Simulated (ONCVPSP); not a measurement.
## Building the ONCV potential for holmium (Ho) (PBE, non-relativistic).

The input file (ONCVPSP 4.0.1):

```
# ATOM AND REFERENCE CONFIGURATION
# atsym  z   nc   nv     iexc    psfile
  Ho 67.00    9    4        4      upf
#
#   n    l    f
    1    0    2.00
    2    0    2.00
    2    1    6.00
    3    0    2.00
    3    1    6.00
    3    2   10.00
    4    0    2.00
    4    1    6.00
    4    2   10.00
    4    3   11.00
    5    0    2.00
    5    1    6.00
    6    0    2.00
#
# PSEUDOPOTENTIAL AND OPTIMIZATION
# lmax
    3
#
#   l,   rc,      ep,       ncon, nbas, qcut
    0    2.60    0.00    3    7    3.90
    1    1.45    0.00    5    8    6.80
    2    2.65    0.29    5    9    3.20
    3    0.95    0.00    4    7   17.40
#
# LOCAL POTENTIAL
# lloc, lpopt,  rc(5),   dvloc0
    3    5    0.95    0.00
#
# VANDERBILT-KLEINMAN-BYLANDER PROJECTORs
# l, nproj, debl
    0    2    3.40
    1    3    3.30
    2    2    1.60
    3    0    1.70
#
# MODEL CORE CHARGE
# icmod, fcfact, rcfact
    0    0.00    0.00
#
# LOG DERIVATIVE ANALYSIS
# epsh1, epsh2, depsh
   -3.00    5.00    0.02
#
# OUTPUT GRID
# rlmax, drl
    6.00    0.01
#
# TEST CONFIGURATIONS
# ncnf
    4
# nvcnf
#   n    l    f
    4
    4    3   11.00
    5    0    2.00
    5    1    6.00
    6    0    1.00
#
    4
    4    3   11.00
    5    0    2.00
    5    1    6.00
    6    0    0.00
#
    4
    4    3   10.00
    5    0    2.00
    5    1    6.00
    6    0    0.00
#
    5
    4    3   11.00
    5    0    2.00
    5    1    6.00
    6    0    1.00
    5    2    1.00
#
```

Command:

```bash
oncvpspnr.x < Ho.dat > Ho.out
```

Output (shortened: citation, most of the input echo, consistency checks and plot data are left out):

```
ONCVPSP  (Optimized Norm-Conservinng Vanderbilt PSeudopotential)
scalar-relativistic version 4.0.1

#   n    l    f        energy (Ha)
    1    0    2.00    -1.9036355E+03
    2    0    2.00    -3.0594258E+02
    2    1    6.00    -2.9178725E+02
    3    0    2.00    -6.7839464E+01
    3    1    6.00    -6.1457531E+01
    3    2   10.00    -4.9567939E+01
    4    0    2.00    -1.3022297E+01
    4    1    6.00    -1.0476977E+01
    4    2   10.00    -5.9108557E+00
    4    3   11.00    -2.6404566E-01
    5    0    2.00    -1.5778962E+00
    5    1    6.00    -9.1447827E-01
    6    0    2.00    -1.2942921E-01

Reference configufation results
  iterations    36
  all-electron total energy (Ha)   -1.20686556D+04

Begin loop to  construct optimized pseudo wave functions
and semi-local pseudopoentials for all angular momenta

Calculating optimized projector #   1

 for l=   0

    Fraction of norm inside rc  0.983926
    Optimizing pswf for qcut=   3.90 a_B^-1,  ecut=   7.59 Ha
    Residual kinetic energy error=  2.14D-06 Ha

    Energy error per electron        Cutoff
         Ha          eV             Ha
         0.01000     0.27211        2.84
         0.00100     0.02721        3.82
         0.00010     0.00272        4.75
         0.00001     0.00027        5.62

Calculating optimized projector #   2

 for l=   0

    Fraction of norm inside rc  0.097349
    Optimizing pswf for qcut=   3.90 a_B^-1,  ecut=   7.59 Ha
    Residual kinetic energy error=  1.91D-05 Ha

    Energy error per electron        Cutoff
         Ha          eV             Ha
         0.01000     0.27211        2.05
         0.00100     0.02721        3.07
         0.00010     0.00272        5.51
         0.00001     0.00027       10.62

   Wellstate for l =  1  n =  7
     eigenvalue =   2.3855
     asymptotic potential =   2.8855
     half-point radius =  3.2686

   Wellstate for l =  1  n =  8
     eigenvalue =   5.6855
     asymptotic potential =   6.1855
     half-point radius =  2.9934

Calculating optimized projector #   1

 for l=   1

    Fraction of norm inside rc  0.458920
    Optimizing pswf for qcut=   6.80 a_B^-1,  ecut=  23.13 Ha
    Residual kinetic energy error=  3.63D-04 Ha

    Energy error per electron        Cutoff
         Ha          eV             Ha
         0.01000     0.27211       15.58
         0.00100     0.02721       21.05
         0.00010     0.00272       34.14
         0.00001     0.00027       63.77

Calculating optimized projector #   2

 for l=   1

    Fraction of norm inside rc  0.074103
    Optimizing pswf for qcut=   6.80 a_B^-1,  ecut=  23.13 Ha
    Residual kinetic energy error=  1.67D-03 Ha

    Energy error per electron        Cutoff
         Ha          eV             Ha
         0.01000     0.27211       14.96
         0.00100     0.02721       51.71
         0.00010     0.00272      113.63
         0.00001     0.00027      129.39

Calculating optimized projector #   3

 for l=   1

    Fraction of norm inside rc  0.054713
    Optimizing pswf for qcut=   6.80 a_B^-1,  ecut=  23.13 Ha
    Residual kinetic energy error=  2.51D-03 Ha

    Energy error per electron        Cutoff
         Ha          eV             Ha
         0.01000     0.27211       19.30
         0.00100     0.02721       27.24
         0.00010     0.00272      147.32
         0.00001     0.00027      166.25

WARNING wellstate: moderately localized bound state found for n= 5 l=  2
WARNING scattering state with energy  0.05000000
WARNING will be used for the first projector

   Wellstate for l =  2  n =  6
     eigenvalue =   0.0500
     asymptotic potential =   0.5500
     half-point radius = 23.6545

   Wellstate for l =  2  n =  7
     eigenvalue =   1.6500
     asymptotic potential =   2.1500
     half-point radius =  4.6609

Calculating optimized projector #   1

 for l=   2

    Fraction of norm inside rc  0.082587
    Optimizing pswf for qcut=   3.20 a_B^-1,  ecut=   5.11 Ha
    Residual kinetic energy error=  2.81D-03 Ha

    Energy error per electron        Cutoff
         Ha          eV             Ha
         0.01000     0.27211        3.77
         0.00100     0.02721        6.73
         0.00010     0.00272       33.76
         0.00001     0.00027       41.31

Calculating optimized projector #   2

 for l=   2

    Fraction of norm inside rc  0.207393
    Optimizing pswf for qcut=   3.20 a_B^-1,  ecut=   5.11 Ha
    Residual kinetic energy error=  6.94D-02 Ha

    Energy error per electron        Cutoff
         Ha          eV             Ha
         0.01000     0.27211        7.11
         0.00100     0.02721       13.61
         0.00010     0.00272       26.15
         0.00001     0.00027       40.72

Calculating optimized projector #   1

 for l=   3

    Fraction of norm inside rc  0.722780
    Optimizing pswf for qcut=  17.41 a_B^-1,  ecut= 151.53 Ha
    Residual kinetic energy error=  5.34D-05 Ha

    Energy error per electron        Cutoff
         Ha          eV             Ha
         0.01000     0.27211      119.41
         0.00100     0.02721      134.48
         0.00010     0.00272      147.32
         0.00001     0.00027      281.33

Construct Vanderbilt / Kleinmman-Bylander projectors

B matrix Hermiticity error, ll=   0
   1   2   -7.7937E-10

  Orthonormal projector coefficients  3.3098E+01  8.8904E-01

B matrix Hermiticity error, ll=   1
   1   2   -4.5520E-09
   1   3    6.4246E-08
   2   3    1.6497E-08

  Orthonormal projector coefficients -7.7399E+01  2.6680E+01  1.8107E+00

B matrix Hermiticity error, ll=   2
   1   2    9.6541E-09

  Orthonormal projector coefficients  1.0100E+01 -4.0579E+00

Pseudoatom total energy -168.526555

Diagnostic tests using Vanderbilt-Kleinman-Bylander pseudopotentials
  1 or more projectors used as specified by nproj input data

   l    rcore       rmatch      e in        delta e   norm test  slope test

   0   2.6120775   2.6913858  -1.5778962   0.0000034   1.0000235   1.0000249
   0   2.6120775   2.6913858  -0.1294292   0.0000042   1.0000292   0.9999568

   1   1.4533960   1.4975242  -0.9144783   0.0000000   1.0000000   1.0000000
   1   1.4533960   1.4975242   2.3855217   0.0000000   1.0000000   1.0000000
   1   1.4533960   1.4975242   5.6855217   0.0000002   0.9999999   0.9999999

   2   2.6593776   2.7401220   0.0500000  -0.0000000   1.0000000   1.0000000
   2   2.6593776   2.7401220   1.6500000   0.0000000   1.0000000   1.0000000

   3   0.9504457   0.9793033  -0.2640457   0.0000000   0.9999966   0.9999965

 Testing for bound ghosts
   n   l    E NL Schr. Eq   E Basis Diag.   E Cutoff

       0                      -23.568980     28.05  WARNING - GHOST(-)
   1   0       -1.577893       -1.567647     28.05
   2   0       -0.129425       -0.115604     28.05

       1                      -28.706785    186.52  WARNING - GHOST(-)
       1                       -7.151227    186.52  WARNING - GHOST(-)
   2   1       -0.914478       -0.912085    186.52

       2                       -8.006635     62.79  WARNING - GHOST(-)
   3   2       -0.064745       -0.059875     62.79

 Testing for highly-localized positive-energy ghosts
       l    <radius>/rc     E Basis Diag.   E Cutoff

       0        0.870328        0.273494     28.05  WARNING - GHOST(+)

       1        0.361501       39.176784    186.52  WARNING - GHOST(+)

Test configuration 0

   n   l     f        eae           eps        diff
   1   0  2.0000-1903.63550903
   2   0  2.0000 -305.94258312
   2   1  6.0000 -291.78724825
   3   0  2.0000  -67.83946413
   3   1  6.0000  -61.45753114
   3   2 10.0000  -49.56793946
   4   0  2.0000  -13.02229664
   4   1  6.0000  -10.47697714
   4   2 10.0000   -5.91085570
   4   3 11.0000   -0.26404566   -0.26404565    1.80D-08
   5   0  2.0000   -1.57789618   -1.57789280    3.38D-06
   5   1  6.0000   -0.91447827   -0.91447827    0.00D+00
   6   0  2.0000   -0.12942921   -0.12942498    4.22D-06

    Total energies and differences
      AE_ref= -1.20686556D+04  AE_tst= -1.20686556D+04  dif=  0.00D+00
      PS_ref= -1.68526555D+02  PS_tst= -1.68526555D+02  dif=  4.26D-13
      PSP excitation error= -4.26D-13

Test configuration 1

   n   l     f        eae           eps        diff
   1   0  2.0000-1903.86581524
   2   0  2.0000 -306.17221437
   2   1  6.0000 -292.01698353
   3   0  2.0000  -68.06841084
   3   1  6.0000  -61.68650918
   3   2 10.0000  -49.79699735
   4   0  2.0000  -13.25158571
   4   1  6.0000  -10.70629995
   4   2 10.0000   -6.14024214
   4   3 11.0000   -0.49338127   -0.49384586   -4.65D-04
   5   0  2.0000   -1.80758030   -1.80742643    1.54D-04
   5   1  6.0000   -1.14326275   -1.14304824    2.15D-04
   6   0  1.0000   -0.30587760   -0.30583421    4.34D-05

    Total energies and differences
      AE_ref= -1.20686556D+04  AE_tst= -1.20684398D+04  dif=  2.16D-01
      PS_ref= -1.68526555D+02  PS_tst= -1.68310788D+02  dif=  2.16D-01
      PSP excitation error=  5.28D-05

Test configuration 2

   n   l     f        eae           eps        diff
   1   0  2.0000-1904.13793710
   2   0  2.0000 -306.44306274
   2   1  6.0000 -292.28802200
   3   0  2.0000  -68.33798468
   3   1  6.0000  -61.95614089
   3   2 10.0000  -50.06677834
   4   0  2.0000  -13.52181158
   4   1  6.0000  -10.97658741
   4   2 10.0000   -6.41064575
   4   3 11.0000   -0.76359540   -0.76616968   -2.57D-03
   5   0  2.0000   -2.07803111   -2.07818455   -1.53D-04
   5   1  6.0000   -1.41149558   -1.41118616    3.09D-04

    Total energies and differences
      AE_ref= -1.20686556D+04  AE_tst= -1.20680365D+04  dif=  6.19D-01
      PS_ref= -1.68526555D+02  PS_tst= -1.67907529D+02  dif=  6.19D-01
      PSP excitation error=  6.90D-05

Test configuration 3

   n   l     f        eae           eps        diff
   1   0  2.0000-1904.85331366
   2   0  2.0000 -307.18248341
   2   1  6.0000 -293.02283924
   3   0  2.0000  -69.10556662
   3   1  6.0000  -62.72247798
   3   2 10.0000  -50.82996120
   4   0  2.0000  -14.26337025
   4   1  6.0000  -11.71515066
   4   2 10.0000   -7.14200822
   4   3 10.0000   -1.45778323   -1.46159191   -3.81D-03
   5   0  2.0000   -2.64272373   -2.67431394   -3.16D-02
   5   1  6.0000   -1.94531766   -1.94085996    4.46D-03

    Total energies and differences
      AE_ref= -1.20686556D+04  AE_tst= -1.20669343D+04  dif=  1.72D+00
      PS_ref= -1.68526555D+02  PS_tst= -1.66801856D+02  dif=  1.72D+00
      PSP excitation error= -3.44D-03

Test configuration 4

   n   l     f        eae           eps        diff
   1   0  2.0000-1903.58807125
   2   0  2.0000 -305.89330746
   2   1  6.0000 -291.73801420
   3   0  2.0000  -67.79112842
   3   1  6.0000  -61.40917480
   3   2 10.0000  -49.51935237
   4   0  2.0000  -12.97314762
   4   1  6.0000  -10.42770355
   4   2 10.0000   -5.86122267
   4   3 11.0000   -0.21388186   -0.21745223   -3.57D-03
   5   0  2.0000   -1.52628150   -1.52854806   -2.27D-03
   5   1  6.0000   -0.86604621   -0.86613730   -9.11D-05
   6   0  1.0000   -0.11440408   -0.11444724   -4.32D-05
   5   2  1.0000   -0.03922250   -0.03915796    6.45D-05

    Total energies and differences
      AE_ref= -1.20686556D+04  AE_tst= -1.20685849D+04  dif=  7.06D-02
      PS_ref= -1.68526555D+02  PS_tst= -1.68455811D+02  dif=  7.07D-02
      PSP excitation error= -1.08D-04
```

oncvpspnr.x prints “scalar-relativistic version” in its banner although the run is non-relativistic.

Note: ghosts flagged at negative energy: s at -641.3 eV, p at -781.2 eV, p at -194.6 eV, d at -217.9 eV; GHOST(+) flagged for s at 7.4 eV. A true bound ghost makes a file unfit for plane-wave use.

The run took about 5.5 s on one core of a shared server CPU.
